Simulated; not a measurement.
Ideal-gas functions of C2H3AlF2 (`C=[CH][Al]([F])[F]`) at 800 K and 1 bar, from a frequency run at PBE0-D4/def2-TZVP.

Molar mass 92.02 g/mol, point group Cs (symmetry number 1), electronic degeneracy 1, moments of inertia 78.128, 183.238, 261.365 u Å². Harmonic wavenumbers (cm⁻¹, unscaled): 85, 110, 236, 250, 320, 474, 604, 830, 919, 1013, 1028, 1063, 1286, 1443, 1650, 3121, 3146, 3204.

Use S(trans) = R[1.5 ln M + 2.5 ln T − 1.1517]; rotational temperatures θ = 24.2544 K / I; S(rot) = R[ln(√π/σ · √(T³/θAθBθC)) + 1.5]; for each mode x = 1.438777 ν̃/T, S = R[x/(eˣ − 1) − ln(1 − e⁻ˣ)] and H = RT x/(eˣ − 1); 1 cm⁻¹ = 0.0119627 kJ/mol; R = 8.31446 J/(mol·K).

By hand: the entropy, in J/(mol·K).

Translation 185.8. Rotation: θ = 0.3104, 0.1324, 0.0928 K, giving 123.8. Vibration, mode by mode: 23.94, 21.80, 15.50, 15.03, 13.02, 9.89, 8.02, 5.71, 5.02, 4.39, 4.30, 4.09, 2.98, 2.39, 1.78, 0.20, 0.19, 0.18, in all 138.4. Electronic 0.0. Sum 448.0 J/(mol·K).

By hand: H − E and G − E in kJ/mol, counted from the electronic energy.

Zero-point energy ½ × 20782 × 0.0119627 = 124.3; thermal vibration 52.5; translation, rotation and pV give 4 RT = 26.6. H − E = 203.4 kJ/mol, and G − E = 203.4 − 800 × 448.0/1000 = -155.0 kJ/mol.

Vibration gives 31 % of the entropy, 45.7 J/(mol·K) of it from the modes under 150 cm⁻¹: soft modes count most, and the harmonic formula is weakest for them. The sum counts one conformer and one mirror image; others add a mixing term.

Wall-clock times of runs on this molecule (8 atoms): PBE0-D4/def2-TZVP relaxation, 22 s; PBE0-D4/def2-TZVP vibrational analysis, 1.9 min. They ran on 2 threads (processor not recorded). The program was a development build.
